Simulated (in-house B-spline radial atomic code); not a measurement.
Orbital energies and mean radii along the 56-electron series, configuration 1s2 2s2 2p6 3s2 3p6 3d10 4s2 4p6 4d10 4f5/2(6) 4f7/2(4). The effective charge is n√(-2ε), a non-relativistic measure. Computed with a B-spline radial code for spherical atoms: Dirac-Hartree-Fock, jj configuration that fills j = l - 1/2 first, finite nuclei.

For ions that NIST doesn't list, the configuration is carried over from the isoelectronic series.

```
  ion    Z  energy of 4d3/2 (Eh)  mean radius of 4d3/2 (bohr)  energy of 4f5/2 (Eh)  mean radius of 4f5/2 (bohr)  energy of 4p3/2 (Eh)  mean radius of 4p3/2 (bohr)  effective charge of 4d3/2
Bh51+  107               -127.41                      0.26393               -107.39                      0.24936               -139.87                       0.2743                     63.852
Hs52+  108               -131.68                      0.26021               -111.22                      0.24569               -144.34                      0.27067                     64.913
Mt53+  109               -136.02                      0.25659               -115.11                      0.24213               -148.89                      0.26713                     65.974
Ds54+  110               -140.43                      0.25305               -119.07                      0.23867               -153.51                      0.26367                     67.035
Rg55+  111               -144.91                      0.24961               -123.09                      0.23531                -158.2                      0.26029                     68.097
Cn56+  112               -149.47                      0.24625               -127.18                      0.23204               -162.96                      0.25698                      69.16
Fl58+  114                -158.8                      0.23976               -135.54                      0.22577               -172.71                       0.2506                     71.285
Mc59+  115               -163.57                      0.23664               -139.82                      0.22276                -177.7                      0.24751                     72.349
Lv60+  116               -168.42                      0.23358               -144.16                      0.21982               -182.76                      0.24449                     73.413
Ts61+  117               -173.34                       0.2306               -148.56                      0.21697               -187.89                      0.24153                     74.478
Og62+  118               -178.34                      0.22768               -153.03                      0.21418                -193.1                      0.23864                     75.543
```

(1) How does the screening of 4d3/2 change?

Results:

(1) Z less the effective charge goes from 43.15 at Z = 107 to 42.46 at Z = 118.

Cost: 11 timed runs behind this took 0.59 to 1.6 s of wall time each (median 0.79 s), on one thread (processor not recorded).
